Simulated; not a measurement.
Someone meant to run CAM-B3LYP/6-31G* on Li₂, charge +1, doublet, geometry from GFN2-xTB (such geometries of metal compounds can be far from the true shape) (a state made from the parent by changing its charge; the spin is typed, not shown lowest).

The program was given this input:
Input:
```yaml
crystal:
  periodic: [false, false, false]
  atoms:
    - {symbol: Li, position_ang: [-0.00000000, -0.00000000, -1.37032182]}
    - {symbol: Li, position_ang: [0.00000000, 0.00000000, 1.37032182]}
basis:
  gaussian:
    orbitals: 6-31G*
hamiltonian:
  xc: cam_b3lyp
total_charge: 1
magnetization: {spin_polarized: true, initial_magnetization: 1}
kpoints:
  mp_grid: {grid: [1, 1, 1]}
```

Output, abridged:

```
Error: invalid value for `basis.gaussian`: such a run doesn't read kpoints; remove what it names
```

Why isn't this the intended calculation, and what should change?

A plane-wave key was typed in a Gaussian-basis run. The program stops before any SCF cycle: `Error: invalid value for 'basis.gaussian': such a run doesn't read kpoints; remove what it names`. Mend: drop it.
```diff
 magnetization: {spin_polarized: true, initial_magnetization: 1}
-kpoints:
-  mp_grid: {grid: [1, 1, 1]}
```
The mended run converges to -14.77780 Eh.
